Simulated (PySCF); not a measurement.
## How methods differ on the excitation energy of At(2+)

At(2+) [Xe] 4f14 5d10 6s2 6p3 (4S) → At(2+) [Xe] 4f14 5d10 6s2 6p2 7s1 (4P), as a difference of total energies. Calculation: PySCF 2.14, in aug-cc-pwCVTZ-DK3 (11s10p8d5f1g, 125 functions); scalar relativity by spin-free X2C-1e. Correlated levels: valence: [Xe] 4f14 5d10 frozen; valence and next inner shell: [Kr] 4d10 4f14 frozen. The calculations carry no spin-orbit coupling.

```csv
method,excitation energy (cm⁻¹)
UHF,109300
LDA,105800
PBE0,107040
MP2 (valence),109200
SCS-MP2 (valence),109310
MP2 (valence and next inner shell),109570
SCS-MP2 (valence and next inner shell),109320
```

Spin-orbit coupling is strong in these open shells (close to jj coupling). The scalar numbers leave it out and a first-order estimate fails, so it can dominate the gap to the real levels.

The promoted electron is Rydberg-like, and one or two diffuse shells describe it only roughly, which tends to raise the upper state.
